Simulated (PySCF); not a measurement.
Species: Hf(C5H4CCH)Cl3, C7H5Cl3Hf (singlet state).
Bonds: Hf1–C2, Hf1–C5, Hf1–C6, Hf1–C7, Hf1–C8, Hf1–Cl14, Hf1–Cl15, Hf1–Cl16, C2–C3, C2–C5, C2–C8, C3–C4, C5–C6, C6–C7, C7–C8. Hydrogens: H9 on C4; H10 on C5; H11 on C6; H12 on C7; H13 on C8.

NICS is the negative of the GIAO shielding at a point without a nucleus: at the ring centre (0) and 1 Å above and below it (1); zz is the component along the ring normal. Level: GIAO B3LYP/pcSseg-1 (def2-TZVP on Hf) (PySCF, non-relativistic apart from core potentials, gas phase) on the PBE0-D3(BJ)/def2-SVP geometry, one conformer. Atoms past krypton carry core potentials. Spin–orbit coupling is left out although an atom past zinc is present.

Ring bond lengths (Å): C2–C5 1.428, C5–C6 1.411, C6–C7 1.419, C7–C8 1.411, C8–C2 1.427.

Problem. What do the NICS probes read (ppm)?

Solution. 
| ring | type | NICS(0) | NICS(1), two faces | NICS(1)zz, two faces | rms pucker (Å) | centre to ring atoms, mean (Å) |
| --- | --- | --- | --- | --- | --- | --- |
| C2–C5–C6–C7–C8 | 5-membered carbocycle | -17.2 | -23.8 / -10.7 | -24.0 / -27.4 | 0.00 | 1.21 |

Problem. What do they say, and how far can they be read as aromaticity?

Solution. 
- C2–C5–C6–C7–C8: mean NICS(1)zz -25.7 ppm, shielded. C2, C5, C6, C7, C8 have four or more neighbours, and the NICS criterion for π rings isn't applied. The two faces differ by 3.4 ppm, so no symmetry operation interchanges them.

Problem. At the first NICS(1) probe listed for ring C2–C5–C6–C7–C8, 1 Å off the ring, how large is the induced field along the normal in 11.7 T applied along it?

Solution. NICSzz × B0 = -24.0 ppm × 11.7 T = -281 μT, against the applied field.

Problem. How do the values depend on the level or the medium?

Solution. 
| level | NICS(0), C2–C5–C6–C7–C8 | mean NICS(1)zz, C2–C5–C6–C7–C8 |
| --- | --- | --- |
| B3LYP/pcSseg-1 (def2-TZVP on Hf), gas | -17.2 | -25.7 |
| PBE0/pcSseg-1 (def2-TZVP on Hf), gas | -17.6 | -26.9 |

The geometry is the same throughout.

Hardware: one thread of an AMD EPYC, on a shared host. Cost: 92 s wall, 1.4 GiB resident at most. This is the whole shielding run at B3LYP/pcSseg-1 (def2-TZVP on Hf), SCF included.
